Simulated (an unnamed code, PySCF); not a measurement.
Energy difference R1 → P1 + P2, each structure at its B3LYP-D3(BJ)/def2-SVP stationary point, reached from a drawn start (curvature not checked).
R1, C4H12Sn (SMILES [CH3][Sn]([CH3])([CH3])[CH3]) (charge 0, multiplicity 1):
```xyz
17

Sn    -0.00001     0.00002    -0.00009
C      1.26878     1.26184     1.23647
H      1.89768     1.90603     0.60386
H      0.65261     1.90033     1.88713
H      1.92255     0.64180     1.86802
C      1.24282    -1.24752    -1.27686
H      1.89741    -1.88584    -0.66468
H      0.61346    -1.89166    -1.90906
H      1.87050    -0.62025    -1.92744
C     -1.28323     1.24921    -1.23460
H     -0.67452     1.89460    -1.88547
H     -1.93111     0.62276    -1.86589
H     -1.91821     1.88630    -0.60087
C     -1.22840    -1.26349     1.27495
H     -1.86257    -0.64436     1.92703
H     -1.87627    -1.90789     0.66200
H     -0.59158    -1.90179     1.90561
```
P1: C3H8Sn (SMILES [CH2]=[Sn]([CH3])[CH3]), charge 0, multiplicity 1.
P2, CH4 (SMILES C) (charge 0, multiplicity 1):
```xyz
5

C      0.00000     0.00000     0.00000
H     -0.71805    -0.28665    -0.78145
H      0.11697     1.09301     0.00705
H     -0.37076    -0.33516     0.97909
H      0.97184    -0.47121    -0.20469
```

P less R. No zero-point or thermal terms; no spin–orbit coupling.

Correlated levels freeze the cores. In cc and def2 sets filled d and f shells under p-block atoms count as core. CBS: X⁻³ extrapolation of the correlation energy, Hartree–Fock from the larger set.

Programs: unnamed code; PySCF for the D3/D4 terms. Each number belongs to the level named beside it. Elements past Kr take the def2 small-core potentials, without spin–orbit coupling.

What reaction energy does MP2/CBS(def2-TZVPP, def2-QZVPP) + ΔCCSD(T)/def2-TZVPP give?

47.3 kcal/mol

What reaction energy does HF/def2-QZVPP give?

49.3 kcal/mol

What reaction energy does PBE-D4/def2-TZVPP give?

45.0 kcal/mol
